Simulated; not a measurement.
H5NS2Si (`N[SiH2]SS`). Charge 0, multiplicity 1.

Cartesian coordinates in Å:
```
N -1.0955 0.9023 -0.1971
Si -0.1636 -0.3250 -0.9300
S 0.8068 -1.7267 0.3918
S 2.0166 -0.3609 1.3586
H -1.9388 0.6821 0.3077
H -0.6370 1.7136 0.1848
H 0.8888 0.3434 -1.7272
H -1.0504 -1.1956 -1.7434
H 1.1730 -0.0331 2.3549
```

Problem. What are the harmonic wavenumbers in cm⁻¹ at PBE0-D4/def2-TZVP (finite differences of forces, unscaled)? (Estimate.)

Solution. Computed: 84, 136, 216, 262, 271, 404, 474, 525, 531, 740, 858, 870, 887, 907, 921, 1581, 2225, 2255, 2673, 3605, 3701.

Problem. Is this a minimum?

Solution. Yes, all 21 modes are real.

Problem. Give the ideal-gas thermochemistry at 298.15 K and 1 bar (rigid rotor, harmonic oscillator; point group C1, symmetry number 1).

Solution. Zero-point energy 144.3 kJ/mol; H(298) − E = 165.4 kJ/mol; entropy 347.3 J/(mol·K), of which translation 167.6, rotation 113.7, vibration 65.9; G(298) − E = 61.8 kJ/mol. Modes under 100 cm⁻¹ are hindered rotations or soft bends, so the harmonic entropy is rough.

Problem. And at 400, 500, 600, 800 and 1000 K?

Solution. 
```
T (K)  H − E (kJ/mol)  S (J/mol/K)  G − E (kJ/mol)
  400           177.2        381.3            24.7
  500           190.2        410.2           -14.9
  600           204.2        435.8           -57.3
  800           234.7        479.5          -148.9
 1000           267.4        516.0          -248.6
```

Wall times of runs on this molecule (9 atoms): PBE0-D4/def2-TZVP relaxation, 38 s; PBE0-D4/def2-TZVP vibrational analysis, 2.7 min. They ran on 2 threads of Arm Neoverse V2. The hosts were shared, and the program was a development build.
